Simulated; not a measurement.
Reactions of `CB(O)OCF`.

Program: an electronic-structure code. Geometries: PBE0-D4/def2-TZVP. ΔE: electronic, gas phase. CBS: MP2 limit from def2 TZ/QZ plus the TZ coupled-cluster correction, frozen cores. This one scheme is used for every species. Double bonds are as drawn, so ΔE can hold a change between cis and trans. Functionals use def2-TZVPP. One conformer a species, not always the lowest.

| reaction | CCSD(T)/CBS(def2) (kJ/mol) |
| --- | --- |
| `CB(O)OCF` → `[CH]F` + `CB(O)O` | ? |
| `CB(O)OCF` + NH₃ → `CB(N)O` + `OCF` | 21 |
| `CB(O)OCF` + `[OH][AlH]/[CH]=C/F` → `CB(O)/C=C/F` + `[OH][AlH][O]CF` | -18 |
| `CB(O)OCF` + H₂ → `CBO` + `OCF` | 108 |
| `CB(O)OCF` + CH₃SH → `CSB(C)O` + `OCF` | 54 |
| `CB(O)OCF` + H₂ → `OBOCF` + CH₄ | -19 |
| `CB(O)OCF` + H₂ → `COB(C)O` + H–F | -73 |
| `CB(O)OCF` + H–F → `CB(O)F` + `OCF` | ? |

Question: Fill in the missing values. (An estimate is asked.)

Answer: the program gave: `CB(O)OCF` → `[CH]F` + `CB(O)O`: +358.9 kJ/mol; `CB(O)OCF` + H–F → `CB(O)F` + `OCF`: -22.1 kJ/mol.

Largest T1 diagnostic: 0.018, for `[CH]F`.

Wall-clock times of runs on species here: PBE0-D4/def2-TZVP vibrational analysis (17 runs), 0.15 s to 3.7 min each. They ran on 2 to 4 threads of various AMD EPYC, Arm Neoverse and Intel Xeon processors (where recorded). Some shared hosts; development build.
